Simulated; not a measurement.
Task: These are the eigenvalues of the occupied orbitals of an atom or ion with whole-number occupations (Ry). Calculated with a radial shooting solver on a logarithmic mesh with Libxc functionals: scalar-relativistic Kohn-Sham, LDA (Slater exchange, Perdew-Wang correlation), spin-polarised, spherical densities, point nucleus.

orbital  eigenvalue
1s        -16602.12
2s        -3482.398
2p        -2463.235
3s        -945.1070
3p        -676.2278
3d        -539.1946
4s        -278.3508
4p        -191.9627
4d        -140.0099
4f        -93.96674
5s        -77.22397
5p        -48.08491
5d        -28.73352
6s        -16.67869
5f        -11.36062
6p         -8.23184
6d         -2.65561
7s         -2.12239
7p         -0.53565

Which element is it, and in what charge state? The configuration may be excited. Open shells, if any, are filled with parallel spins first.

Result: Z = 118, oganesson, charge 0: Og in [Rn] 5f14 6d10 7s2 7p6. The list shows which subshells hold electrons but not how many an open one holds; the 1s level, -8301.1 hartree, gives Z - s = 128.8 by -(Z - s)^2/2, which with screening and relativity narrows Z to a few neighbours, and the depths of the outer levels then fix element, charge and occupations together.

The run behind this took 0.5 s of wall time on one thread (processor not recorded).
